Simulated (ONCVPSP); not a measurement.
## Building the ONCV potential for Mn (PBE, fully relativistic).

ONCVPSP 4.0.1 was run on this input:

```
# ATOM AND REFERENCE CONFIGURATION
# atsym  z   nc   nv     iexc    psfile
  Mn 25.00    3    4        4      upf
#
#   n    l    f
    1    0    2.00
    2    0    2.00
    2    1    6.00
    3    0    2.00
    3    1    6.00
    3    2    6.00
    4    0    1.00
#
# PSEUDOPOTENTIAL AND OPTIMIZATION
# lmax
    2
#
#   l,   rc,      ep,       ncon, nbas, qcut
    0    1.70    0.00    3    7    8.90
    1    0.80    0.00    4    7    9.50
    2    1.45    0.00    4    9   11.10
#
# LOCAL POTENTIAL
# lloc, lpopt,  rc(5),   dvloc0
    4    5    0.75    2.00
#
# VANDERBILT-KLEINMAN-BYLANDER PROJECTORs
# l, nproj, debl
    0    3    2.50
    1    2    3.90
    2    2    2.40
#
# MODEL CORE CHARGE
# icmod, fcfact, rcfact
    2    0.55    1.00
#
# LOG DERIVATIVE ANALYSIS
# epsh1, epsh2, depsh
   -4.00    5.00    0.02
#
# OUTPUT GRID
# rlmax, drl
    6.00    0.01
#
# TEST CONFIGURATIONS
# ncnf
    4
# nvcnf
#   n    l    f
    4
    3    0    2.00
    3    1    6.00
    3    2    5.00
    4    0    2.00
#
    4
    3    0    2.00
    3    1    6.00
    3    2    5.00
    4    0    1.00
#
    4
    3    0    2.00
    3    1    6.00
    3    2    5.00
    4    0    0.00
#
    4
    3    0    2.00
    3    1    5.00
    3    2    5.00
    4    0    2.00
#
```

Command:

```bash
oncvpspr.x < Mn.dat > Mn.out
```

Resulting log (shortened: citation, most of the input echo, consistency checks and plot data are left out):

```
ONCVPSP  (Optimized Norm-Conservinng Vanderbilt PSeudopotential)
relativistic version 4.0.1

#   n    l    f        energy (Ha)
    1    0    2.00    -2.3608014D+02
    2    0    2.00    -2.7157217D+01
    2    1    6.00    -2.2851995D+01    -2.3235463D+01
    3    0    2.00    -2.9986897D+00
    3    1    6.00    -1.8392544D+00    -1.8851914D+00
    3    2    6.00    -1.2249441D-01    -1.2631404D-01
    4    0    1.00    -1.5188286D-01

Reference configufation results
  iterations    31
  all-electron total energy (Ha)   -1.15832887D+03

Begin loop to  construct optimized pseudo wave functions
and semi-local pseudopoentials for all angular momenta

   Wellstate for l =  0  n =  6 kap= -1
     eigenvalue =   2.3481
     asymptotic potential =   2.8481
     half-point radius =  3.9650

Calculating optimized projector #   1

 for l=   0

    Fraction of norm inside rc  0.983006
    Optimizing pswf for qcut=   8.89 a_B^-1,  ecut=  39.50 Ha
    Residual kinetic energy error=  1.24D-08 Ha

    Energy error per electron        Cutoff
         Ha          eV             Ha
         0.01000     0.27211        8.15
         0.00100     0.02721       18.11
         0.00010     0.00272       24.99
         0.00001     0.00027       29.88

Calculating optimized projector #   2

 for l=   0

    Fraction of norm inside rc  0.070250
    Optimizing pswf for qcut=   8.89 a_B^-1,  ecut=  39.50 Ha
    Residual kinetic energy error=  7.15D-09 Ha

    Energy error per electron        Cutoff
         Ha          eV             Ha
         0.01000     0.27211        5.80
         0.00100     0.02721        9.38
         0.00010     0.00272       22.28
         0.00001     0.00027       28.39

Calculating optimized projector #   3

 for l=   0

    Fraction of norm inside rc  0.107745
    Optimizing pswf for qcut=   8.89 a_B^-1,  ecut=  39.50 Ha
    Residual kinetic energy error=  8.99D-08 Ha

    Energy error per electron        Cutoff
         Ha          eV             Ha
         0.01000     0.27211        7.58
         0.00100     0.02721       20.46
         0.00010     0.00272       27.45
         0.00001     0.00027       32.37

   Wellstate for l =  1  n =  5 kap= -2
     eigenvalue =   2.0607
     asymptotic potential =   2.5607
     half-point radius =  3.0161

Calculating optimized projector #   1

 for l=   1

    Fraction of norm inside rc  0.422838
    Optimizing pswf for qcut=   9.50 a_B^-1,  ecut=  45.08 Ha
    Residual kinetic energy error=  2.58D-03 Ha

    Energy error per electron        Cutoff
         Ha          eV             Ha
         0.01000     0.27211       21.96
         0.00100     0.02721       82.99
         0.00010     0.00272      200.12
         0.00001     0.00027      235.20

Calculating optimized projector #   2

 for l=   1

    Fraction of norm inside rc  0.040382
    Optimizing pswf for qcut=   9.50 a_B^-1,  ecut=  45.08 Ha
    Residual kinetic energy error=  5.65D-04 Ha

    Energy error per electron        Cutoff
         Ha          eV             Ha
         0.01000     0.27211       18.71
         0.00100     0.02721       27.44
         0.00010     0.00272      234.13
         0.00001     0.00027      315.37

   Wellstate for l =  1  n =  5 kap=  1
     eigenvalue =   2.0148

Calculating optimized projector #   1

 for l=   1

    Fraction of norm inside rc  0.432853
    Optimizing pswf for qcut=   9.50 a_B^-1,  ecut=  45.08 Ha
    Residual kinetic energy error=  2.61D-03 Ha

    Energy error per electron        Cutoff
         Ha          eV             Ha
         0.01000     0.27211       22.38
         0.00100     0.02721       85.81
         0.00010     0.00272      201.95
         0.00001     0.00027      236.85

Calculating optimized projector #   2

 for l=   1

    Fraction of norm inside rc  0.040418
    Optimizing pswf for qcut=   9.50 a_B^-1,  ecut=  45.08 Ha
    Residual kinetic energy error=  5.30D-04 Ha

    Energy error per electron        Cutoff
         Ha          eV             Ha
         0.01000     0.27211       19.04
         0.00100     0.02721       27.39
         0.00010     0.00272      184.57
         0.00001     0.00027      313.40

   Wellstate for l =  2  n =  5 kap= -3
     eigenvalue =   2.2775
     asymptotic potential =   2.7775
     half-point radius =  3.4013

Calculating optimized projector #   1

 for l=   2

    Fraction of norm inside rc  0.651320
    Optimizing pswf for qcut=  11.11 a_B^-1,  ecut=  61.71 Ha
    Residual kinetic energy error=  9.47D-06 Ha

    Energy error per electron        Cutoff
         Ha          eV             Ha
         0.01000     0.27211       37.96
         0.00100     0.02721       46.07
         0.00010     0.00272       52.21
         0.00001     0.00027       60.32

Calculating optimized projector #   2

 for l=   2

    Fraction of norm inside rc  0.094446
    Optimizing pswf for qcut=  11.11 a_B^-1,  ecut=  61.71 Ha
    Residual kinetic energy error=  6.01D-06 Ha

    Energy error per electron        Cutoff
         Ha          eV             Ha
         0.01000     0.27211       38.82
         0.00100     0.02721       47.94
         0.00010     0.00272       54.76
         0.00001     0.00027       60.27

   Wellstate for l =  2  n =  5 kap=  2
     eigenvalue =   2.2737

Calculating optimized projector #   1

 for l=   2

    Fraction of norm inside rc  0.655884
    Optimizing pswf for qcut=  11.11 a_B^-1,  ecut=  61.71 Ha
    Residual kinetic energy error=  8.23D-06 Ha

    Energy error per electron        Cutoff
         Ha          eV             Ha
         0.01000     0.27211       38.04
         0.00100     0.02721       46.13
         0.00010     0.00272       52.22
         0.00001     0.00027       59.78

Calculating optimized projector #   2

 for l=   2

    Fraction of norm inside rc  0.094553
    Optimizing pswf for qcut=  11.11 a_B^-1,  ecut=  61.71 Ha
    Residual kinetic energy error=  6.12D-06 Ha

    Energy error per electron        Cutoff
         Ha          eV             Ha
         0.01000     0.27211       38.87
         0.00100     0.02721       47.99
         0.00010     0.00272       54.80
         0.00001     0.00027       60.31

Construct Vanderbilt / Kleinmman-Bylander projectors

B matrix Hermiticity error, ll=  0  kap= -1
   1   2    2.1710D-04
   1   3    4.8713D-04
   2   3   -7.6964D-05

  Orthonormal projector coefficients  1.6645E+01  3.5490E+00  3.1790E-01

B matrix Hermiticity error, ll=  1  kap= -2
   1   2   -4.3602D-04

  Orthonormal projector coefficients  1.4048E+01  4.4491E+00

B matrix Hermiticity error, ll=  1  kap=  1
   1   2   -4.4628D-04

  Orthonormal projector coefficients  1.3215E+01  4.2111E+00

B matrix Hermiticity error, ll=  2  kap= -3
   1   2   -1.8282D-04

  Orthonormal projector coefficients -4.5014E+00 -2.2864E+00

B matrix Hermiticity error, ll=  2  kap=  2
   1   2   -1.8390D-04

  Orthonormal projector coefficients -4.5221E+00 -2.2899E+00

 Orthonormal scalar projector coefficients, l =  1
  1.3760E+01  4.3712E+00  8.7752E-03  2.0829E-04

 Orthonormal spin-orbit projector coefficients, l =  1
  8.9844E-01 -2.5420E-01  9.0882E-02 -2.1186E-02

 Orthonormal scalar projector coefficients, l =  2
 -4.5097E+00 -2.2878E+00 -3.6845E-06 -1.2459E-07

 Orthonormal spin-orbit projector coefficients, l =  2
  8.7664E-03  2.5578E-03 -1.5980E-03 -5.8747E-05

Model core correction analysis
  based on d2Exc/dn_idn_j

d2excae - all-electron derivatives

   -3.166802D-02   -2.909267D-02   -1.871052D-02   -1.328565D-03
   -2.909277D-02   -2.776131D-02   -1.859035D-02   -1.642662D-03
   -1.871069D-02   -1.859044D-02   -1.694717D-02   -7.375670D-03
   -1.328483D-03   -1.642451D-03   -7.373956D-03   -2.769799D-02

d2excps - pseudofunction derivatives with no core correction

   -5.263046D-02   -3.943057D-02   -2.541732D-02   -2.513296D-03
   -3.943218D-02   -3.800472D-02   -2.679101D-02   -2.178652D-03
   -2.541766D-02   -2.679128D-02   -2.336934D-02   -9.137146D-03
   -2.513840D-03   -2.178036D-03   -9.133679D-03   -3.346528D-02

rms 2nd derivative error    8.165032E-03

amplitude prefactor, scale prefactor
   12.7692    1.1566

d2excps - pseudofunction derivatives with core correction

   -3.841454D-02   -3.644430D-02   -2.485225D-02   -1.659411D-03
   -3.644425D-02   -3.708872D-02   -2.671150D-02   -1.993282D-03
   -2.485246D-02   -2.671177D-02   -2.348313D-02   -9.095191D-03
   -1.659121D-03   -1.992657D-03   -9.091723D-03   -3.341435D-02

rms 2nd derivative error    5.753942E-03

Pseudoatom total energy -103.695281

Diagnostic tests using Vanderbilt-Kleinman-Bylander pseudopotentials
  relativistic with J = L +/- 1/2 projectors

   l  kap   rcore       rmatch      e in        delta e    norm test   slope test

   0  -1   1.7060722   1.7578722  -2.9986897   0.0000022   1.0001756   1.0001531
   0  -1   1.7060722   1.7578722  -0.1518829   0.0000020   1.0000245   1.0000129
   0  -1   1.7060722   1.7578722   2.3481171   0.0000295   1.0002156   1.0002156

   1  -2   0.8028822   0.8272594  -1.8392544  -0.0000910   1.0001519   1.0003672
   1   1   0.8028822   0.8272594  -1.8851914   0.0000753   1.0001655   1.0001384
   1  -2   0.8028822   0.8272594   2.0607456   0.0000543   1.0004940   1.0004940
   1   1   0.8028822   0.8272594   2.0548949   0.0000665   1.0004996   1.0004996

   2  -3   1.4516166   1.4956908  -0.1224944  -0.0000055   1.0000665   1.0000896
   2   2   1.4516166   1.4956908  -0.1263140   0.0000055   1.0000763   1.0000459
   2  -3   1.4516166   1.4956908   2.2775056   0.0000389   1.0002033   1.0002033
   2   2   1.4516166   1.4956908   2.2762142   0.0000442   1.0002015   1.0002015

Diagnostic tests using Vanderbilt-Kleinman-Bylander pseudopotentials
  relativistic with scalar and spin-orbit non-local projectors

   l  kap   rcore       rmatch      e in        delta e    norm test   slope test

   0  -1   1.7060722   1.7578722  -2.9986897   0.0000022   1.0001756   1.0001531
   0  -1   1.7060722   1.7578722  -0.1518829   0.0000020   1.0000245   1.0000129
   0  -1   1.7060722   1.7578722   2.3481171   0.0000295   1.0002156   1.0002156

   1  -2   0.8028822   0.8272594  -1.8392544  -0.0002876   1.0001381   0.9998993
   1   1   0.8028822   0.8272594  -1.8851914  -0.0001251   1.0001529   0.9997160
   1  -2   0.8028822   0.8272594   2.0607456  -0.0004008   1.0004911   1.0004911
   1   1   0.8028822   0.8272594   2.0548949  -0.0003873   1.0004965   1.0004965

   2  -3   1.4516166   1.4956908  -0.1224944  -0.0000049   1.0000665   1.0000915
   2   2   1.4516166   1.4956908  -0.1263140   0.0000061   1.0000763   1.0000477
   2  -3   1.4516166   1.4956908   2.2775056   0.0000396   1.0002035   1.0002035
   2   2   1.4516166   1.4956908   2.2762142   0.0000449   1.0002017   1.0002017

Ghost test for J = L + 1/2

 Testing for bound ghosts
   n   l    E NL Schr. Eq   E Basis Diag.   E Cutoff

   1   0       -2.998688       -2.998684     91.07
   2   0       -0.151881       -0.096232     91.07

   2   1       -1.839345       -1.818373    343.03

   3   2       -0.122500       -0.113034    210.23

 Testing for highly-localized positive-energy ghosts
       l    <radius>/rc     E Basis Diag.   E Cutoff

       0        0.964534       14.383288     91.07  WARNING - GHOST(+)

Ghost test for J = L - 1/2

 Testing for bound ghosts
   n   l    E NL Schr. Eq   E Basis Diag.   E Cutoff

   1   0       -2.998688       -2.998684     91.07
   2   0       -0.151881       -0.096232     91.07

   2   1       -1.885116       -1.865605    343.03

   3   2       -0.126309       -0.117147    210.23

 Testing for highly-localized positive-energy ghosts
       l    <radius>/rc     E Basis Diag.   E Cutoff

       0        0.964534       14.383288     91.07  WARNING - GHOST(+)

Test configuration 0

   n   l kap    f        eae           eps        diff
   1   0  -1  2.0000 -236.08013940
   2   0  -1  2.0000  -27.15721688
   2   1  -2  4.0000  -22.85199450
   2   1   1  2.0000  -23.23546274
   3   0  -1  2.0000   -2.99868974   -2.99868758    2.16E-06
   3   1  -2  4.0000   -1.83925442   -1.83934541   -9.10E-05
   3   1   1  2.0000   -1.88519141   -1.88511610    7.53E-05
   3   2  -3  3.6000   -0.12249441   -0.12249996   -5.55E-06
   3   2   2  2.4000   -0.12631404   -0.12630858    5.46E-06
   4   0  -1  1.0000   -0.15188286   -0.15188089    1.97E-06

    Total energies and differences
      AE_ref= -1.15832887E+03  AE_tst= -1.15832887E+03  dif=  0.00E+00
      PS_ref= -1.03695281E+02  PS_tst= -1.03695281E+02  dif=  1.42E-13
      PSP excitation error= -1.42E-13

Test configuration 1

   n   l kap    f        eae           eps        diff
   1   0  -1  2.0000 -236.23336434
   2   0  -1  2.0000  -27.33218115
   2   1  -2  4.0000  -23.02496193
   2   1   1  2.0000  -23.40825381
   3   0  -1  2.0000   -3.15533682   -3.15474177    5.95E-04
   3   1  -2  4.0000   -1.99039901   -1.99035485    4.42E-05
   3   1   1  2.0000   -2.03708512   -2.03679649    2.89E-04
   3   2  -3  3.0000   -0.24711895   -0.24639033    7.29E-04
   3   2   2  2.0000   -0.25145365   -0.25069113    7.63E-04
   4   0  -1  2.0000   -0.18766938   -0.18779806   -1.29E-04

    Total energies and differences
      AE_ref= -1.15832887E+03  AE_tst= -1.15831570E+03  dif=  1.32E-02
      PS_ref= -1.03695281E+02  PS_tst= -1.03682438E+02  dif=  1.28E-02
      PSP excitation error=  3.29E-04

Test configuration 2

   n   l kap    f        eae           eps        diff
   1   0  -1  2.0000 -236.53833562
   2   0  -1  2.0000  -27.63028241
   2   1  -2  4.0000  -23.32362281
   2   1   1  2.0000  -23.70696602
   3   0  -1  2.0000   -3.45754719   -3.45730900    2.38E-04
   3   1  -2  4.0000   -2.29311261   -2.29310523    7.38E-06
   3   1   1  2.0000   -2.33971138   -2.33948894    2.22E-04
   3   2  -3  3.0000   -0.54609294   -0.54550038    5.93E-04
   3   2   2  2.0000   -0.55051125   -0.54989186    6.19E-04
   4   0  -1  1.0000   -0.43646931   -0.43659574   -1.26E-04

    Total energies and differences
      AE_ref= -1.15832887E+03  AE_tst= -1.15800640E+03  dif=  3.22E-01
      PS_ref= -1.03695281E+02  PS_tst= -1.03373009E+02  dif=  3.22E-01
      PSP excitation error=  1.99E-04

Test configuration 3

   n   l kap    f        eae           eps        diff
   1   0  -1  2.0000 -236.89729368
   2   0  -1  2.0000  -27.97916887
   2   1  -2  4.0000  -23.67332072
   2   1   1  2.0000  -24.05674014
   3   0  -1  2.0000   -3.81026079   -3.81087733   -6.17E-04
   3   1  -2  4.0000   -2.64587021   -2.64606701   -1.97E-04
   3   1   1  2.0000   -2.69242865   -2.69245605   -2.74E-05
   3   2  -3  3.0000   -0.89183273   -0.89149981    3.33E-04
   3   2   2  2.0000   -0.89636879   -0.89601843    3.50E-04
   4   0  -1  0.0000   -0.71419725   -0.71419725    0.00E+00

    Total energies and differences
      AE_ref= -1.15832887E+03  AE_tst= -1.15743316E+03  dif=  8.96E-01
      PS_ref= -1.03695281E+02  PS_tst= -1.02799642E+02  dif=  8.96E-01
      PSP excitation error=  7.68E-05

Test configuration 4

   n   l kap    f        eae           eps        diff
   1   0  -1  2.0000 -236.96461331
   2   0  -1  2.0000  -27.97866578
   2   1  -2  4.0000  -23.68062287
   2   1   1  2.0000  -24.06470592
   3   0  -1  2.0000   -3.72953314   -3.73668735   -7.15E-03
   3   1  -2  3.3333   -2.55556763   -2.55686654   -1.30E-03
   3   1   1  1.6667   -2.60375741   -2.60488227   -1.12E-03
   3   2  -3  3.0000   -0.77226520   -0.77067298    1.59E-03
   3   2   2  2.0000   -0.77733434   -0.77568777    1.65E-03
   4   0  -1  2.0000   -0.50285162   -0.50315691   -3.05E-04

    Total energies and differences
      AE_ref= -1.15832887E+03  AE_tst= -1.15603769E+03  dif=  2.29E+00
      PS_ref= -1.03695281E+02  PS_tst= -1.01403936E+02  dif=  2.29E+00
      PSP excitation error= -1.60E-04
```

The run took about 9.2 s on one core of a shared server CPU.
